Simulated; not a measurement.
Reactions of CH$_{9}$AlBNSi (`C[SiH2]B[NH][AlH2]`).

Isolated molecules relaxed with PBE0-D4/def2-TZVP; ΔE leaves out vibrations. CCSD(T)/CBS is the MP2 limit (def2-TZVPP, def2-QZVPP) plus CCSD(T) − MP2 in def2-TZVPP, frozen cores. This one scheme is used for every species. Double bonds are as drawn, so ΔE can hold a change between cis and trans. DFT in def2-TZVPP. Each species was taken in one conformer, which may not be the lowest. Close contacts that the SMILES don't draw, and that count in the energies: H···Al 1.95 Å in `CB[NH][AlH2]`.

| reaction | ωB97X-V (kJ/mol) | CCSD(T)/CBS(def2) (kJ/mol) |
| --- | --- | --- |
| `C[SiH2]B[NH][AlH2]` + `C/C=C/S` → `C/C=C\[S][AlH2]` + `C[SiH2]BN` | -44 | -45 |
| `C[SiH2]B[NH][AlH2]` + `FC[SiH3]` → `F[CH]([AlH2])[SiH3]` + `C[SiH2]BN` | 80 | 83 |
| `C[SiH2]B[NH][AlH2]` + H₂S → `C[SiH2]BS` + `[NH2][AlH2]` | 11 | 9 |
| `C[SiH2]B[NH][AlH2]` + NH₃ → `[NH2][AlH2]` + `C[SiH2]BN` | -30 | -26 |
| `C[SiH2]B[NH][AlH2]` + CH₄ → `CB[NH][AlH2]` + `C[SiH3]` | -22 | -23 |
| `C[SiH2]B[NH][AlH2]` + `FCS` → `C[SiH2]SCF` + `B[NH][AlH2]` | -91 | -92 |
| `C[SiH2]B[NH][AlH2]` + `CCO` → `CC[O][AlH2]` + `C[SiH2]BN` | -70 | -67 |
| `C[SiH2]B[NH][AlH2]` + H₂ → `B[NH][AlH2]` + `C[SiH3]` | -53 | -50 |
| `C[SiH2]B[NH][AlH2]` + `C=C(O)S` → `O/C(S)=[CH]/[AlH2]` + `C[SiH2]BN` | 42 | 46 |
| `C[SiH2]B[NH][AlH2]` + `O[SiH3]` → `C[SiH2]BO[SiH3]` + `[NH2][AlH2]` | -17 | -15 |

Largest T1 diagnostic: 0.014, for `C[SiH2]BS`.

Wall-clock times of runs on species here (2 to 14 atoms): PBE0-D4/def2-TZVPP single point (23 runs), 0.05 to 4.5 s each; CCSD(T)/def2-TZVPP single point (23 runs), 0.1 s to 13 min each. They ran on 2 to 4 threads of various AMD EPYC and Arm Neoverse processors (where recorded). Some hosts were shared with other jobs. The program was a development build.
